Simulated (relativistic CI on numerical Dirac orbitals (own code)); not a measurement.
**One change at a time: Mc XC**

Base calculation: Dirac-Coulomb-Breit CI, separate exchange-only KLI orbitals for each configuration, QED by a radiative potential, unscaled Slater integrals.

Configurations in the expansion (outside the closed core [Ne]): 3s2.3p6.3d8, 3s2.3p5.3d9, 3s2.3p4.3d10, 3s.3p6.3d9, 3p6.3d10, 3s2.3p6.3d7.4s, 3s.3p5.3d10, 3s2.3p6.3d7.4p, 3s2.3p6.3d7.4d, 3s2.3p4.3d9.4s, 3s2.3p5.3d8.4s, 3s2.3p6.3d7.4f, 3s2.3p6.3d6.4s2, 3s2.3p4.3d9.4p, 3s2.3p6.3d6.4s.4p, 3s2.3p5.3d8.4p. Levels of other configurations are missing.

The lowest level and the first level of each name with at least 55 % of one term (blank where a level has no safe partner in the second run):

| Level | Base (eV) | Shift (eV) |
| --- | --- | --- |
| 3s2.3p6.3d8 3F_4 | 0.00 | 0.00 |
| 3s2.3p6.3d8 1S_0 | 56.66 | 0.00 |
| 3s2.3p6.3d8 3F_3 | 540.05 | 0.00 |
| 3s2.3p6.3d8 1G_4 | 563.06 | 0.00 |
| 3s2.3p6.3d8 3P_1 | 569.28 | 0.00 |
| 3s2.3p6.3d8 3F_2 | 1092.84 | 0.00 |
| 3s2.3p6.3d8 3P_0 | 1138.06 | 0.00 |
| 3s2.3p5.3d9 3F°_4 | 1204.41 | +0.39 |
| 3s2.3p5.3d9 3D°_3 | 1251.16 | +0.39 |
| 3s2.3p5.3d9 1P°_1 | 1271.98 | +0.39 |
| 3s2.3p5.3d9 3P°_0 | 1786.83 | +0.39 |
| 3s2.3p4.3d10 3P_2 | 2468.39 | +0.74 |
| 3s2.3p4.3d10 1S_0 | 2506.20 | +0.73 |
| 3s2.3p6.3d7.4s 5F_4 | 4789.84 | +1.43 |

At this charge energies of transitions that change n are usually good to better than 1 %, and those within a shell (Δn = 0) to a few per cent.

One thing was changed in a second run, which moved the levels as shown. Which?
A. QED terms removed
B. configuration mixing switched off
C. Breit term removed
D. one mean potential for all configurations
E. P86 correlation estimate

E. P86 correlation estimate. A correlation estimate moves all levels of a configuration together before mixing; mixed levels move by a weighted share.

LS names give the leading component of a level, which can be under half, so a name can repeat, a term be missing and a line seem to break the LS rules.

Run times: of two timed runs behind this, the shorter took 0.7 s of wall time and the longer 0.71 s, on one thread (processor not recorded).
